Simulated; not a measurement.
## Relative stability

The two ends of one reaction step of CH5ClO2Si, closed shell (PBE0-D4/def2-TZVP).

A:

```
10
angstrom
Si -0.5537 0.6353 0.0857
O 1.6141 0.0846 1.0672
O -1.9364 0.1740 -0.7009
C -0.9742 -0.9544 -0.6383
H 1.8537 -0.7616 0.6772
H -0.7782 1.1000 1.4583
Cl 0.4907 2.0435 -0.9923
H 2.2442 0.7254 0.7211
H -1.3469 -1.7960 -0.0553
H -0.6133 -1.2508 -1.6228
```

B:

```
10
angstrom
Si 0.0561 1.0659 0.3500
O 1.5132 0.7401 1.0033
O -0.4027 -0.0067 -0.7821
C -0.6187 -1.3783 -0.5176
H 0.3165 -1.8832 -0.2571
H -0.8840 1.1019 1.4834
Cl 0.0855 2.8641 -0.6176
H 2.2946 0.8523 0.4591
H -1.3347 -1.5216 0.2989
H -1.0259 -1.8345 -1.4204
```

Basis: def2-TZVPP; cores frozen in the correlated methods. B3LYP uses VWN-RPA correlation.

Q: Which structure is lower at CCSD(T), and by how much? (An estimate is asked for; the value comes from the calculation.)

A: By the calculation: B, by 282.4 kJ/mol (electronic energy, against the other). By their contacts, A is a complex of CH₃ClOSi ([Cl][SiH]1[CH2][O]1) + H₂O and B is CH₅ClO₂Si ([CH3][O][SiH]([OH])[Cl]).

All methods give the same order:

```
      method  E(B) − E(A) (kJ/mol)
       SPW92                -260.4
      PBE-D4                -252.1
     BLYP-D4                -267.5
   r2SCAN-D4                -275.1
      B97M-V                -276.6
     PBE0-D4                -271.4
    B3LYP-D4                -282.8
  r2SCAN0-D4                -286.6
    BHLYP-D4                -305.2
CAM-B3LYP-D4                -291.8
     wB97X-V                -280.8
     wB97M-V                -275.7
      B2PLYP                -285.2
    PBE-QIDH                -284.9
  RPA on PBE                -276.1
          HF                -331.1
         MP2                -282.3
        CCSD                -290.5
     CCSD(T)                -282.4
```

T1 diagnostic: at most 0.012.

Labels in which every atom is bracketed show which atoms are joined, not bond orders.

For scale, one of the runs: CCSD(T)/def2-TZVPP, 247 basis functions, launched by `dft run in.yaml --threads 4 --pin off --events-out ev --progress --plain --max-ram 9574MiB`. Time: 2.6 min of wall clock on 4 CPU threads of an Arm Neoverse V1; the host was shared. Peak host memory: 5 GiB.
